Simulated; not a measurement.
The numbers below are computed, except where a source is named.
Pt, 78 electrons, occupied as [Xe] 4f14 5d9 6s1. Code: a radial shooting solver on a logarithmic mesh with Libxc functionals. Model: Dirac Kohn-Sham, Wu-Cohen GGA, spin-unpolarised, spherical densities, point nucleus; open shells are shared between the two j in proportion to 2j + 1.

Radial electron density D(r) = 4 pi r^2 rho(r):

```
   r/bohr * D(r) (the largest magnitude, 145, reaches the edge; | marks zero)
 0.001012 |   *
 0.001371 |     *
 0.001873 |        *
 0.002538 |             *
  0.00344 |                   *
 0.004662 |                          *
 0.006319 |                                  *
 0.008564 |                                        *
   0.0117 |                                          *
  0.01586 |                                        *
  0.02149 |                                     *
  0.02912 |                                       *
  0.03947 |                                                *
  0.05349 |                                                      *
   0.0725 |                                               *
  0.09904 |                                          *
   0.1342 |                                                 *
   0.1819 |                                            *
   0.2465 |                            *
   0.3341 |                              *
   0.4528 |                             *
   0.6186 |              *
   0.8384 |        *
    1.136 |     *
     1.54 |  *
    2.087 |*
    2.829 |*
    3.864 *
    5.237 *
    7.098 *
    9.619 *
```

D(r) has 4 maxima, at r = 0.0116, 0.0526, 0.147, 0.383 bohr, and minima at 0.0227, 0.0944, 0.271 bohr, inside which lie 2.02, 11.06, 30.01 electrons.

Timing: the run behind this took 0.18 s (wall time) on one thread (processor not recorded).
